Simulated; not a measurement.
A set of 12 reactions (isomerisation), with CCSD(T)/CBS values in kJ/mol:

```tsv
reaction	ΔE
`CN=C=CCl` → `N=C1CC1Cl`	19.1
`COCCOC=O` → `COCOC(C)=O`	-45.2
`C=C(F)C(F)(F)F` → `FC1(F)CC1(F)F`	109.4
`CC=C(O)O` → `C=COCO`	57.6
`FC(F)C1CO1` → `CO/C(F)=C/F`	28.0
`O[SiH](Cl)[Si](O)(O)O` → `O[SiH](O)O[SiH](O)Cl`	-153.0
`O[CH]1[NH][GeH2]1` → `N=[C](O)[GeH3]`	-130.6
`CCB(O)O` → `OBCCO`	219.0
`BNCO` → `CNBO`	-171.5
`OBSCO` → `BSC(O)O`	168.4
`FC1C=C1[SiH3]` → `FC1C=C[SiH2]1`	-94.4
`C[O][Al]([OH])[CH2]Cl` → `C[O][Al]([Cl])[O]C`	-128.4
```

Computed with an electronic-structure code on PBE0-D4/def2-TZVP structures; ΔE is electronic, products minus reactants. CCSD(T)/CBS adds triple-zeta CCSD(T) − MP2 to the extrapolated MP2 energy (def2 sets, frozen cores). DFT in def2-TZVPP. B3LYP here is the variant with VWN-RPA as its local correlation; programs differ in this. For Ge outer-core shells are correlated without core-valence functions, which leaves a few kJ/mol of doubt a bond. Scalar relativity is left out up to krypton. Each species was taken in one conformer, which may not be the lowest.

**Question.** Give the mean, mean absolute and largest difference (level minus CCSD(T)/CBS, kJ/mol) for: PBE-D4, r2SCAN-D4, PBE0-D4, B3LYP-D4, PBE, r2SCAN, PBE0, HF/def2-TZVPP, MP2/def2-TZVPP, CCSD/def2-TZVPP, HF/def2-QZVPP, MP2/def2-QZVPP, MP2/CBS(def2), CCSD/CBS(def2). (Best estimate.)

**Answer.** Computed: 
| level | mean | mean absolute | largest |
| --- | --- | --- | --- |
| PBE-D4 | 3.5 | 9.9 | 29.9 |
| r2SCAN-D4 | 0.8 | 5.0 | 8.5 |
| PBE0-D4 | 0.7 | 6.4 | -19.9 |
| B3LYP-D4 | 1.6 | 6.0 | -17.1 |
| PBE | 3.2 | 10.0 | 29.3 |
| r2SCAN | 0.7 | 5.0 | 8.6 |
| PBE0 | 0.4 | 6.4 | -20.4 |
| HF/def2-TZVPP | -4.9 | 10.5 | -29.5 |
| MP2/def2-TZVPP | 0.0 | 5.1 | -11.7 |
| CCSD/def2-TZVPP | -1.7 | 2.4 | -9.6 |
| HF/def2-QZVPP | -5.2 | 11.1 | -29.8 |
| MP2/def2-QZVPP | 0.4 | 5.0 | 10.7 |
| MP2/CBS(def2) | 0.8 | 4.8 | 10.5 |
| CCSD/CBS(def2) | -0.9 | 1.6 | -4.2 |

The largest T1 diagnostic in the set is 0.014, for `O[CH]1[NH][GeH2]1` (customary mark 0.02).

CCSD(T)/CBS is a level of theory with its own doubt, and the functionals carry their triple-zeta basis error, so these figures describe this set and don't rank the functionals.

Wall times of runs on species here (9 to 15 atoms): PBE-D4/def2-TZVPP single point (24 runs), 1.1 to 7 s each on 2 to 4 threads, plus one NVIDIA H100 GPU for 6 of the runs; B3LYP-D4/def2-TZVPP single point (24 runs), 1.5 to 8.5 s each on 2 to 4 threads, plus one NVIDIA H100 GPU for 6 of the runs; PBE0-D4/def2-TZVP relaxation (24 runs), 7.5 to 80 s each on 2 to 4 threads, plus one NVIDIA H100 GPU for 6 of the runs; PBE0-D4/def2-TZVP vibrational analysis (9 runs), 44 s to 5.8 min each on 2 to 4 threads. They ran on various AMD EPYC, Arm Neoverse and Intel Xeon processors (where recorded). Some hosts and some GPUs were shared, and the program was a development build.
